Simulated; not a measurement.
Consider the substitution at a C–C bond: `CCCCCCCCCCS` + NH₃ → `NCCS` + `CCCCCCCC`.

Gas-phase electronic energies from the program, PBE0-D4/def2-TZVP geometries. CBS: MP2 limit from def2 TZ/QZ plus the TZ coupled-cluster correction, frozen cores. This one scheme is used for every species. DFT in def2-TZVPP. One conformer a species, not always the lowest.

Q: Is it downhill or uphill in electronic energy at CCSD(T)/CBS, and by how much? (Estimate.)

A: Computed: Uphill: ΔE = +30.7 kJ/mol.

Q: What do these levels give: BLYP-D4, r2SCAN0-D4, ωB97M-V, revPBE, r2SCAN, BHLYP, LC-ωPBE, RPA@PBE/def2-TZVPP, HF/def2-SVP, CCSD/def2-SVP, CCSD(T)/def2-TZVPP, SCS-MP2/def2-QZVPP? (An estimate is asked.)

A: The calculation gave: BLYP-D4 21.5, r2SCAN0-D4 25.3, ωB97M-V 25.7, revPBE 17.9, r2SCAN 22.3, BHLYP 19.2, LC-ωPBE 21.9, RPA@PBE/def2-TZVPP 27.3, HF/def2-SVP 10.6, CCSD/def2-SVP 19.0, CCSD(T)/def2-TZVPP 28.7, SCS-MP2/def2-QZVPP 29.2 kJ/mol.

Largest T1 diagnostic among the species: 0.009.

Leaving LDA and LC-ωPBE aside and taking each functional with its dispersion term where it has one, the values, not all of them listed here, spread over 4.6 kJ/mol, from BLYP-D4 to PBE-QIDH. The D4 term adds +5.1 kJ/mol with B3LYP and +3.5 kJ/mol with PBE0; it sums over pairs of atoms, weighted by their polarisabilities, and B3LYP, whose exchange is more repulsive, gets the larger term.

B3LYP here is the variant with VWN-RPA as its local correlation; programs differ in this.

Wall-clock times of runs on species here (4 to 33 atoms): BLYP-D4/def2-TZVPP single point (4 runs), 0.46 to 3.4 s each on 2 to 11 threads, plus one NVIDIA H100 GPU for 2 of the runs; PBE0-D4/def2-TZVP vibrational analysis (2 runs), 7.5 s to 2.5 min each on 2 threads. They ran on AMD EPYC 7B13 or AMD EPYC 7R13 (where recorded). Some hosts and some GPUs were shared with other jobs. The program was a development build.
